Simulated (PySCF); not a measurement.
How methods differ on the ionisation energy of Cm⁸⁶⁺

Cm⁸⁶⁺ [Ne] (1S) → Cm⁸⁷⁺ [He] 2s2 2p5 (2P), as a difference of total energies. Computed with PySCF 2.14 in an uncontracted even-tempered set (17 s from 77 bohr⁻², ratio 2.2; 10 p from 100 bohr⁻², ratio 2.2; 5 d from 380 bohr⁻², ratio 2.4; 5 f from 570 bohr⁻², ratio 2.4; 4 g from 850 bohr⁻², ratio 2.4), with the non-relativistic Hamiltonian (point nucleus). Correlated levels: nothing frozen; virtual orbitals above 40 to 60 times the deepest correlated orbital energy dropped. The calculations carry no spin-orbit coupling.

```
                 method  ionisation energy (eV)
                    UHF                 27190.6
                    LDA                 27180.4
                    PBE                 27182.9
                   PBE0                 27185.3
                 r2SCAN                 27190.9
                   MN15                 27198.6
                r2SCAN0                 27191.2
    MP2 (all electrons)                 27192.2
SCS-MP2 (all electrons)                 27192.1
```

A first-order spin-orbit estimate (lowest level to lowest level, LS coupling) adds -844.3 eV.

All relativistic terms are absent from these numbers, so their closeness to the reference says little about the methods.

For comparison: 27740 ± 240 eV (theoretical estimate listed by NIST; NIST Atomic Spectra Database, ionization energies).
